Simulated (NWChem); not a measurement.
```tsv
	SMILES	formula	geometry optimised at
A	CS[Te][SeH]	CH4SSeTe	PBE0/def2-SVP
B	[F][InH][Cl]	InHClF	PBE-D3(BJ)/def2-SVP
C	[NH2][In]([NH2])[NH2]	InN3H6	PBE0/def2-SVP
D	C[O][InH][Cl]	CH4ClInO	PBE0/def2-SVP
```

**Question.** Rank by dipole moment, lowest first, as NWChem gives it at TPSS/STO-3G, non-relativistic. Flexible species stand in one conformer each, which need not be the lowest.

**Answer.** C (0.93 D), A (2.43 D), B (2.79 D), D (3.43 D)
